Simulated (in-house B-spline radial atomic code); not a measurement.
Configurations of Ra4+, with energies counted from [Xe] 4f14 5d10 6s2 6p4. Computed with an all-electron radial atomic-structure program (B-spline basis): Dirac-Hartree-Fock, average of configuration, Fermi nucleus of rms radius 5.7211 fm. Energies include first-order Breit, QED and recoil terms.

Occupations are held fixed; configurations that lie above the ionisation limit could autoionise.

```tsv
configuration	E - E(ref) (eV)	highest orbital	its <r> (bohr)
[Xe] 4f14 5d10 6s2 6p3 8g1	49.585	8g7/2	16.83
[Xe] 4f14 5d10 6s1 6p4 9g1	72.173	9g7/2	21.82
[Xe] 4f14 5d9 6s2 6p4 9s1	103.38	9s1/2	8.604
[Xe] 4f14 5d9 6s2 6p4 7f1	103.42	7f7/2	7.421
[Xe] 4f13 5d10 6s2 6p5	272.34	6p3/2	1.941
[Xe] 4f13 5d10 6s2 6p4 6d1	295.17	6d5/2	2.581
[Kr] 4d9 4f14 5s2 5p6 5d10 6s2 6p4 6g1	659.11	6g7/2	8.528
[Kr] 4d9 4f14 5s2 5p6 5d10 6s2 6p4 8f1	660.22	8f7/2	10.88
```

(1) Order these further configurations by energy, lowest first.
A. [Xe] 4f14 5d9 6s2 6p4 7g1
B. [Kr] 4d9 4f14 5s2 5p6 5d10 6s2 6p4 8g1
C. [Xe] 4f14 5d10 5f1 6s1 6p4
D. [Xe] 4f14 5d10 6s1 6p4 10g1
E. [Kr] 4d9 4f14 5s2 5p6 5d10 6s2 6p4 7g1

(2) How far above the reference does [Xe] 4f13 5d10 6s2 6p4 7g1 lie?

(3) How far above the reference does [Xe] 4f14 5d9 6s2 6p4 10g1 lie?

(4) How far above the reference does [Xe] 4f14 5d10 6s2 6p3 7d1 lie?

## Answers

(1) C (42.607 eV), D (72.987 eV), A (108.28 eV), E (661.65 eV), B (663.31 eV).

(2) 322.69 eV; its least bound orbital is 7g7/2 with <r> = 12.35 bohr.

(3) 111.89 eV; its least bound orbital is 10g7/2 with <r> = 27.44 bohr.

(4) 36.614 eV; its least bound orbital is 7d5/2 with <r> = 5.157 bohr.

Time and hardware: 17 timed runs behind this took 1.5 to 4.3 s of wall time each (median 2 s), on one thread (processor not recorded).
